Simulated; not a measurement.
Values are calculated unless marked as measured or tabulated.
Species: the xenon ion Xe3+. Configuration: [Kr] 4d10 5s2 5p3. Code: a radial shooting solver on a logarithmic mesh with Libxc functionals. Model: scalar-relativistic Kohn-Sham, PBE, spin-polarised, spherical densities, point nucleus; open shells are filled with parallel spins first (spin-orbit coupling, left out, can overturn this in heavy ions).

Local quantities along the radius. ELF = 1/(1 + alpha^2) is the electron localisation function; alpha = (tau - tau_W)/tau_unif compares the Pauli kinetic energy density with that of the uniform gas (summed over spins); r v_xc is r times the local exchange-correlation potential of spin up (hartree bohr); 4 pi r^2 rho is in e/bohr. tau is taken from the large components.

r (bohr),ELF,alpha,r v_xc,4 pi r^2 rho
0.001231,0.999,0.02355,-0.1114,3.000
0.001628,0.999,0.02410,-0.1266,4.807
0.002155,0.999,0.02539,-0.1475,7.595
0.002851,0.999,0.02773,-0.1750,11.78
0.003802,0.999,0.03176,-0.2107,18.04
0.005031,0.999,0.03829,-0.2529,26.42
0.006657,0.998,0.04937,-0.3020,37.09
0.008808,0.995,0.06931,-0.3566,49.23
0.01165,0.988,0.1081,-0.4127,60.83
0.01542,0.965,0.1914,-0.4645,68.70
0.0204,0.871,0.3846,-0.5045,70.02
0.02699,0.602,0.8139,-0.5295,65.39
0.03572,0.343,1.383,-0.5467,61.31
0.04764,0.380,1.278,-0.6165,67.19
0.06303,0.632,0.7628,-0.7629,82.57
0.0834,0.752,0.5746,-0.8749,91.36
0.1103,0.596,0.8229,-0.8984,80.29
0.146,0.330,1.426,-0.8785,65.77
0.1932,0.500,1.000,-1.041,71.25
0.2556,0.752,0.5748,-1.209,75.81
0.3382,0.630,0.7657,-1.135,51.08
0.4475,0.195,2.031,-0.9165,27.04
0.5968,0.576,0.8587,-1.168,28.53
0.7897,0.763,0.5575,-1.282,27.07
1.045,0.511,0.9788,-1.113,14.62
1.382,0.301,1.523,-0.9764,6.763
1.829,0.660,0.7172,-1.066,4.100
2.42,0.798,0.5029,-0.9042,1.881
3.202,0.504,0.9918,-0.5976,0.4211
4.237,0.057,4.081,-0.4491,0.03845
5.606,0.001,36.81,-0.1720,0.001081

On this mesh the ELF has minima near r = 0.041, 0.15, 0.45, 1.4 bohr, which separate the shells, and maxima near 0.083 (0.75), 0.26 (0.75), 0.79 (0.76), 2.4 (0.80).

The run behind this took 0.27 s of wall time on one thread of Intel Xeon Platinum 8375C. The host was shared with other jobs, which can slow a run.
